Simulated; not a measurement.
Reactions of `NC[SiH2]S`.

Calculated with an electronic-structure code (gas phase, PBE0-D4/def2-TZVP geometries, no zero-point term in ΔE). CCSD(T)/CBS is the MP2 limit (def2-TZVPP, def2-QZVPP) plus CCSD(T) − MP2 in def2-TZVPP, frozen cores. This one scheme is used for every species, atoms too. No spin–orbit coupling; open shells (•) take unrestricted orbitals. Spin–orbit coupling would lower the free atoms: a little for C, S, Si. def2 core potentials past Kr. Bonds to Ge, Te, Zn are less sure, by a few kJ/mol each and by 10 to 20 or more in all where they break to atoms, as the def2 sets lack core-valence functions. Scalar relativity is left out up to krypton. Each species was taken in one conformer, which may not be the lowest.

(1) Order these by ΔE at CCSD(T)/CBS, lowest first. (Estimate.)
A. `NC[SiH2]S` → CH₃NH₂ + `[SiH]S`
B. `NC[SiH2]S` + silanol → `[SiH3]OC[SiH2]S` + NH₃
C. `NC[SiH2]S` + `FB[CH2][GeH3]` → `NC[SiH2]BF` + `S[CH2][GeH3]`
D. `NC[SiH2]S` + `C[S][Zn][F]` → `CS[SiH2]S` + `N[CH2][Zn][F]`
E. `NC[SiH2]S` → C• + 7 H• + N• + S• + Si•
F. `NC[SiH2]S` → `NCS` + `[SiH2]`
G. `NC[SiH2]S` + H₂Te → `S[SiH2][TeH]` + CH₃NH₂
H. `NC[SiH2]S` + H₂O → `NC[SiH2]O` + H₂S

Largest T1 diagnostic: 0.016, for `[SiH]S`.

Answers

(1) G (-0.75 eV), H (-0.34 eV), B (+0.14 eV), D (+0.31 eV), A (+1.60 eV), C (+1.81 eV), F (+3.44 eV), E (+37.90 eV).

Wall-clock times of runs on species here (3 to 13 atoms): PBE0-D4/def2-TZVPP single point (19 runs), 0.2 to 6 s each; PBE0-D4/def2-TZVP vibrational analysis (16 runs), 0.8 s to 4.9 min each. They ran on 2 to 4 threads of various AMD EPYC and Arm Neoverse processors (where recorded). Some hosts were shared with other jobs. The program was a development build.
